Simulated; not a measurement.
All-electron atom: Ra XL in [Kr] 4d10 4f3.

All-electron calculation, Dirac Kohn-Sham, relativistic LDA (MacDonald-Vosko exchange, VWN5 correlation), spin-unpolarised, spherical densities, finite nucleus; open shells fill j = l - 1/2 first; Fermi nuclear charge, rms radius 5.7211 fm. Program: a radial shooting solver on a logarithmic mesh with Libxc functionals.

Energy parts (eV):
total: -655354.41
kinetic: 784947.20
electron-nucleus: -1595808.03
Hartree: 163829.62
exchange-correlation: -8323.20

Orbitals (lengths in bohr, moments of r in powers of bohr; r(max) is where P^2 peaks):
| orbital | occ. | eigenvalue (eV) | <1/r> | r(max) | small-component weight |
|---|---|---|---|---|---|
| 1s1/2 | 2 | -104690.8 | 112.8 | 0.008836 | 1.14e-01 |
| 2s1/2 | 2 | -20531.96 | 28.26 | 0.05216 | 2.66e-02 |
| 2p1/2 | 2 | -19851.30 | 28.22 | 0.03761 | 2.68e-02 |
| 2p3/2 | 4 | -16822.51 | 21.58 | 0.04600 | 2.31e-02 |
| 3s1/2 | 2 | -6268.174 | 10.39 | 0.1466 | 9.17e-03 |
| 3p1/2 | 2 | -5957.669 | 10.30 | 0.1359 | 9.12e-03 |
| 3p3/2 | 4 | -5259.961 | 8.556 | 0.1525 | 8.06e-03 |
| 3d3/2 | 4 | -4757.171 | 8.451 | 0.1176 | 7.93e-03 |
| 3d5/2 | 6 | -4611.418 | 8.082 | 0.1221 | 7.65e-03 |
| 4s1/2 | 2 | -2580.665 | 4.714 | 0.3187 | 3.66e-03 |
| 4p1/2 | 2 | -2442.048 | 4.628 | 0.3138 | 3.59e-03 |
| 4p3/2 | 4 | -2236.227 | 4.032 | 0.3428 | 3.22e-03 |
| 4d3/2 | 4 | -2013.976 | 3.898 | 0.3272 | 3.06e-03 |
| 4d5/2 | 6 | -1972.502 | 3.773 | 0.3352 | 2.96e-03 |
| 4f5/2 | 3 | -1696.574 | 3.575 | 0.2760 | 2.68e-03 |
| 4f7/2 | 0 | -1684.577 | 3.529 | 0.2791 | 2.65e-03 |
| 5s1/2 | 0 | -1381.361 | 2.542 | 0.5968 | 1.75e-03 |
| 5p1/2 | 0 | -1317.316 | 2.486 | 0.6019 | 1.71e-03 |
| 5p3/2 | 0 | -1237.664 | 2.254 | 0.6442 | 1.59e-03 |

The highest occupied level is 4f5/2 at -1696.6 eV. For comparison, the ionisation energy in NIST's Atomic Spectra Database is 1750 eV (theoretical). In exact Kohn-Sham theory the highest level is minus the ionisation energy, but local and semilocal functionals leave it too shallow, through self-interaction and a potential that decays too fast; potentials with the right tail come closer.

Beside tabulated values, note that spin-unpolarised runs miss the spin-polarisation part of the exchange energy of open shells.

The calculation behind this took 0.16 s on one thread (processor not recorded).
